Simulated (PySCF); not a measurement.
Isomers of C7H9ClSSi, one GFN2-xTB conformer each. Single-point energies are computed at PBE0/pcSseg-1 (PySCF, gas phase, no added dispersion term), electronic only.

Problem. Rank them by PBE0/pcSseg-1 energy, lowest first (kcal/mol).
A. `[CH3:1][C:2](=[S:3])[C:4]1=[CH:5][Si@H:6]([Cl:7])[CH:8]=[CH:9][CH2:10]1` with C1–C2–C4–C5 13°, C4–C5–Si6–Cl7 140°, C5–Si6–C8–C9 -21°, C8–C9–C10–C4 30°, C2–C4–C10–C9 153°
B. `[Cl:1]/[CH:2]=[CH:3]/[CH2:4][SiH2:5][c:6]1[cH:7][cH:8][cH:9][s:10]1` with C2–C3–C4–Si5 95°, C3–C4–Si5–C6 -56°, C4–Si5–C6–C7 97°
C. `[CH:1]#[C:2][Si@@H:3]([Cl:4])[S:5]/[CH:6]=[CH:7]\[C:8](=[CH2:9])[CH3:10]` with C2–Si3–S5–C6 51°, Si3–S5–C6–C7 167°, C6–C7–C8–C9 -179°

Solution. A (0.0), B (24.2), C (28.1).

As drawn, the lowest has a C=S bond, which the highest lacks; the highest has a C≡C bond, which the lowest lacks. GFN2-xTB itself gives, in the same order: 0.0, 18.7, 24.6. Both levels put the same isomer lowest; measured from each level's own lowest isomer, the values differ by up to 5.5 kcal/mol (Cl/C=C/C[SiH2]c1cccs1: 18.7 against 24.2).

Problem. Which frontier levels, dipoles and rotational constants go with these structures?

Solution. 
```
                    SMILES  HOMO (eV, PBE0/pcSseg-1)  LUMO (eV)  dipole (D)       A, B, C (MHz)
 CC(=S)C1=C[Si@H](Cl)C=CC1                     -6.51      -2.90        0.60  1719, 447.3, 369.1
     Cl/C=C/C[SiH2]c1cccs1                     -6.85      -0.84        1.20  1031, 621.1, 455.4
C#C[Si@@H](Cl)S/C=C\C(=C)C                     -6.20      -1.03        1.99  1662, 387.6, 325.1
```

Cost: 3 timed runs behind this (PBE0/pcSseg-1 NMR shielding; inputs of 19 atoms) needed 61 to 86 s of wall time each, on one thread of various Arm Neoverse and Intel Xeon processors. The hosts were shared with other jobs, which can slow a run.
